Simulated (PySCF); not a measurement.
## How exact exchange moves a shielding

Molecule: `[CH3][GeH]([CH3])[CH3]`, C₃H₁₀Ge.

Numbering as in the mapped SMILES `[CH3:1][GeH:2]([CH3:3])[CH3:4]`. Hydrogens are named by the atom that carries them.

GIAO shieldings (ppm, equivalent atoms averaged) in PySCF on the PBE0-D3(BJ)/def2-SVP geometry, basis pcSseg-1, gas phase, non-relativistic:

| functional | exact exchange (%) | σ(Ge2) |
| --- | --- | --- |
| BLYP | 0 | 1296.9 |
| BP86 | 0 | 1316.0 |
| PBE | 0 | 1322.8 |
| B3LYP | 20 | 1352.0 |
| PBE0 | 25 | 1388.9 |
| BHandHLYP | 50 | 1430.0 |
| HF | 100 | 1547.6 |

Question: Fit each shielding as a line in the percentage of exact exchange.

Answer: σ(Ge2) = 1313.5 + 2.36 x (rms 10.1 ppm). The functionals also differ in their semilocal parts, which the line can't hold; Hartree–Fock has no correlation at all.

Question: What does the line predict for mPW1PW91 (25 %), and what does the run give?

Answer: σ(Ge2): 1372.5 predicted, 1382.5 computed ppm.

Time and hardware: 8 timed runs behind this (inputs of 14 atoms) took 11 to 31 s of wall time each (median 22 s), on one thread of Arm Neoverse N1 (where recorded). Some hosts were shared, so the times are rough.
